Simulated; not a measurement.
A geometry optimisation was started from the structure below. C3H6O (intended: SMILES CCC=O), torsions set: C1-C2-C3-O4 = 60 deg, H5-C1-C2-C3 = 120 deg.

```xyz
10

C     -0.9810    -0.3705     0.4830
C      0.2944     0.4473     0.3073
C      1.0453     0.0317    -0.9228
O      0.5145     0.1192    -2.0182
H     -0.9557    -0.9216     1.4475
H     -1.8601     0.3078     0.4844
H     -1.0924    -1.0951    -0.3519
H      0.0301     1.5236     0.2280
H      0.9444     0.3061     1.1974
H      2.0604    -0.3483    -0.8546
```
Charge 0, spin multiplicity 1.

Calculation: PBE0-D3(BJ)/def2-TZVP, restricted.

After 22 energy evaluations the energy has fallen by 31.44 kJ/mol and the intended bonds are there. The end point (Cs): minimum. The set torsions now read 0, 59°.

Final geometry:
Bonds (Å): C1–C2 1.513, C1–H5 1.091, C1–H6 1.091, C1–H7 1.091, C2–C3 1.498, C2–H8 1.098, C2–H9 1.098, C3–O4 1.200, C3–H10 1.113; angles (°): C2–C1–H5 110.9, C2–C1–H6 110.9, C2–C1–H7 110.9, H5–C1–H6 108.5, H5–C1–H7 107.2, H6–C1–H7 108.5, C1–C2–C3 114.3, C1–C2–H8 112.0, C1–C2–H9 112.0, C3–C2–H8 106.7, C3–C2–H9 106.7, H8–C2–H9 104.5, C2–C3–O4 124.8, C2–C3–H10 114.8, O4–C3–H10 120.4.

Bonds are judged by distance (1.2 times the sum of covalent radii, 1.32 for bridging hydrogen, 1.5 where pieces are held stiffly; atoms across a flat four-ring of two O, N, S or halogen bridges, and doubly bridged s-block atoms, are not joined).
